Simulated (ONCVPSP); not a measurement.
## Scattering properties, ONCV potential for Zr (Z = 40)

Zr, optimised norm-conserving Vanderbilt (ONCV), made with ONCVPSP 4.0.1 (PBE, scalar-relativistic). Core [Kr], reference 4d2 5s2. Waves: 5s: rc 3.50 bohr, ncon 5, nbas 10, qcut 2.4 1/bohr, 2 projectors, debl 2.1 Ha; p scattering state at 0.02 Ha: rc 3.30 bohr, ncon 3, nbas 7, qcut 2.5 1/bohr, 2 projectors, debl 1.7 Ha; 4d: rc 2.30 bohr, ncon 3, nbas 7, qcut 8 1/bohr, 2 projectors, debl 3 Ha. Local part: polynomial inside 2.25 bohr (lpopt 5, dvloc0 0 Ha). Core correction: polynomial model core, fcfact 0.4.

In the p channel the program set the typed energies aside and used 0.050, 1.750 Ha.

The phase is arctan(r·R′/R) of the radial function R(r), unwrapped; energies in Ha, scanned from -2 to 5 Ha. A pole is an energy at which the radial function vanishes at the test radius. The pseudo phase is shifted by a multiple of π to meet the all-electron one at the reference energy, and phase errors are pseudo minus all-electron; the curves can meet again beyond the range given. Levels narrower than the energy grid can be missing from the lists of poles.

For each channel, where are the poles, and over which energies does the pseudopotential scatter like the atom?

| channel | radius (bohr) | reference energy (Ha) | poles, all-electron | poles, pseudo | unbroken range about the reference energy with phases within 0.05 rad | phase error 1 Ha above the reference energy (rad) |
| --- | --- | --- | --- | --- | --- | --- |
| s | 3.55 | -0.16 | 0.34, 2.68 | 0.33, 1.07, 2.68, 4.77 | below 0.8 | -0.080 |
| p | 3.34 | 0.05 | -1.18, 0.91, 3.70 | 0.88, 2.04, 3.94 | -1.0 to 1.9 | -0.008 |
| d | 2.33 | -0.13 | 0.43, 4.46 | 0.43, 4.47 | the whole range | +0.000 |

Note: no bound ghost flagged; GHOST(+) flagged for s at 28.5 eV, p at 55.3 eV.

Phases in the d channel:

```tsv
E (Ha)	all-electron	pseudo
-1.98	1.276	1.276
-1.62	1.225	1.225
-1.26	1.140	1.140
-0.90	0.958	0.958
-0.54	0.361	0.361
-0.18	-0.962	-0.962
0.18	-1.432	-1.431
0.54	-1.615	-1.615
0.90	-1.751	-1.750
1.26	-1.925	-1.925
1.62	-2.313	-2.312
1.98	-3.416	-3.414
2.34	-4.181	-4.181
2.70	-4.424	-4.424
3.06	-4.535	-4.535
3.42	-4.601	-4.601
3.78	-4.647	-4.647
4.14	-4.684	-4.683
4.50	-4.715	-4.715
4.86	-4.746	-4.745
```

Run time: the ONCVPSP run behind this took 3.8 s of wall time on one thread (processor not recorded).
